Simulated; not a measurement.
A set of 12 reactions (group exchange), with CCSD(T)/CBS values in kJ/mol:

```
                                                                           reaction     ΔE
                 `B[SiH]([SiH3])Cl` + `N=C1OCO1` → `N=C1OC([SiH3])O1` + `B[SiH2]Cl`   28.3
                             `F[Si@H]1C[C@@H]1Cl` + CH₄ → `C[Si@H]1C[C@H]1Cl` + H–F  120.0
 `C[SiH2][SiH]([AlH2])Cl` + `[CH3][GaH2]` → `[AlH2][CH2][GaH2]` + `C[SiH2][SiH2]Cl`  -19.2
                `[BH2][AlH][CH2][SiH3]` + `[SbH3]` → `[BH2][AlH][SbH2]` + `C[SiH3]`  -63.0
                `B[SiH](F)[SiH2]N` + `[OH][SbH2]` → `N[SiH2][SbH][OH]` + `B[SiH2]F`  -36.9
                `N[Si](O)([SiH3])[SiH3]` + `C=C` → `C=C[Si](N)([SiH3])[SiH3]` + H₂O   86.0
                                            `Cc1ccco1` + `C=C` → `C=Cc1ccco1` + CH₄  -29.0
               `CCC(C)CO` + `[SiH3][AlH][Cl]` → `[CH3][Al]([SiH3])[Cl]` + `CC(C)CO`  -50.8
                          `BN(C)[SiH2]S` + `[F][GeH3]` → `[F][GeH2][SiH2]S` + `BNC`   28.4
            `OB[SiH](O)F` + `[AlH2]/[CH]=C/Cl` → `OB/[C]([AlH2])=C\Cl` + `O[SiH2]F`  -54.4
    `[AlH2][C]1(Cl)C[SiH2]1` + `C[SiH2]BN` → `C[SiH2][B](N)[AlH2]` + `ClC1C[SiH2]1`   52.4
`[SiH3][BH][AlH][SiH3]` + `C=[CH][AlH2]` → `[AlH2]/[CH]=C/B[SiH3]` + `[AlH2][SiH3]`  -29.6
```

Gas-phase electronic energies from the program, PBE0-D4/def2-TZVP geometries. CBS: MP2 limit from def2 TZ/QZ plus the TZ coupled-cluster correction, frozen cores. This one scheme is used for every species. Double bonds are as drawn, so ΔE can hold a change between cis and trans. Functionals use def2-TZVPP. B3LYP here is the variant with VWN-RPA as its local correlation; programs differ in this. def2 core potentials past Kr. For Ga, Ge, Sb outer-core shells are correlated without core-valence functions, which leaves a few kJ/mol of doubt a bond. Scalar relativity is left out up to krypton. One conformer a species, not always the lowest. Close contacts that the SMILES don't draw, and that count in the energies: Cl···Al 2.46 Å in `[AlH2][C]1(Cl)C[SiH2]1`.

(1) Give the mean, mean absolute and largest difference (level minus CCSD(T)/CBS, kJ/mol) for: PBE-D4, r2SCAN-D4, B3LYP-D4, ωB97X-V, B2PLYP, PBE0, B3LYP, HF/def2-TZVPP, MP2/def2-TZVPP, SCS-MP2/def2-TZVPP, CCSD(T)/def2-TZVPP, MP2/def2-QZVPP, SCS-MP2/def2-QZVPP, CCSD/CBS(def2). (An estimate is asked.)

The largest T1 diagnostic in the set is 0.015, for `N=C1OC([SiH3])O1` (customary mark 0.02).

CCSD(T)/CBS is a level of theory with its own doubt, and the functionals carry their triple-zeta basis error, so these figures describe this set and don't rank the functionals.

## Answers

(1) The program gave:
```
             level  mean  mean absolute  largest
            PBE-D4   0.1            8.7    -19.1
         r2SCAN-D4   1.3            5.9    -11.9
          B3LYP-D4   0.8            4.0      8.3
           ωB97X-V   2.6            3.7      7.3
            B2PLYP   0.9            3.7     12.1
              PBE0   0.7            6.6    -16.9
             B3LYP   1.8            6.1     16.4
     HF/def2-TZVPP   4.3            7.4     27.8
    MP2/def2-TZVPP  -1.9            4.8      9.8
SCS-MP2/def2-TZVPP   0.1            4.6      8.8
CCSD(T)/def2-TZVPP   1.3            1.8      6.1
    MP2/def2-QZVPP  -2.6            5.3     -9.2
SCS-MP2/def2-QZVPP  -0.4            4.5      8.2
    CCSD/CBS(def2)   0.8            1.6      3.6
```

Wall times of runs on species here (2 to 18 atoms): PBE-D4/def2-TZVPP single point (46 runs), 0.2 to 6.5 s each on 2 to 4 threads, plus one NVIDIA H100 GPU for 4 of the runs; B3LYP-D4/def2-TZVPP single point (46 runs), 0.25 to 22 s each on 2 to 4 threads, plus one NVIDIA H100 GPU for 4 of the runs; CCSD(T)/def2-QZVPP single point (7 runs), 0.75 to 33 s each on 2 threads, plus one NVIDIA H100 GPU for 3 of the runs; wB97X-V/def2-TZVPP single point (46 runs), 0.4 to 23 s each on 2 to 4 threads, plus one NVIDIA H100 GPU for 4 of the runs; PBE0-D4/def2-TZVP relaxation (46 runs), 0.76 s to 2.6 min each on 2 to 4 threads, plus one NVIDIA H100 GPU for 5 of the runs; PBE0-D4/def2-TZVP vibrational analysis (29 runs), 0.8 s to 7.8 min each on 2 to 4 threads, plus one NVIDIA H100 GPU for 2 of the runs. They ran on various AMD EPYC, Arm Neoverse and Intel Xeon processors (where recorded). Some hosts and some GPUs were shared with other jobs. The program was a development build.
